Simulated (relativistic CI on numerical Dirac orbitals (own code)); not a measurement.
Ac+: what numerical and physical settings do to a radial Dirac CI calculation

Reference input:

```
atom Ac  Z=89  charge=1  electrons=88
nucleus A=227  rms_radius_fm=5.6697
hamiltonian dirac-coulomb  breit=on  qed=on  c_scale=1
orbitals kli  potential=per-configuration
slater_scale 1
correlation none
mixing on
grid step=0.0125 r_max=161.8
scf mixing=0.4 start=green max_iterations=150 tolerance=2e-08 node_fill=0.05
configurations
  [Rn] 7s2
  [Rn] 6d 7s
end
```

Computed lowest total energy -25705.50965 Ha, first excitation 2468.2 cm⁻¹, 24 SCF steps. Runs with settings changed; * marks those that are bad on purpose (the QED terms keep the true α when c is scaled):

```tsv
Changed	Outcome	Lowest level	ΔE (Ha)	First excitation (cm⁻¹)	SCF steps	Message
Breit term off, Slater scale 0.6, SCF mixing 0.05	converged	7s2 1S_0	-33.3	3327.1	34	
grid step 0.04, iteration limit 30, start potential previous	converged	7s2 1S_0	0.000949	2468.1	21	
speed of light × 1.25	converged	7s.6d 3D_1	832	509.4	27	
QED terms off, node fill of the KLI weights 0.5, end of the grid at 113.26 bohr	converged	7s2 1S_0	-23.2	2406.1	24	
SCF tolerance 0.05 *	converged	7s.6d 3D_1	0.0255	614.1	9	
configuration list: repeat *	refused				0	a configuration is listed twice
```

With so few configurations and no correlation, terms lie too far apart (by 10 to 50 % near neutrality), their order can be wrong, and levels of other configurations are missing.
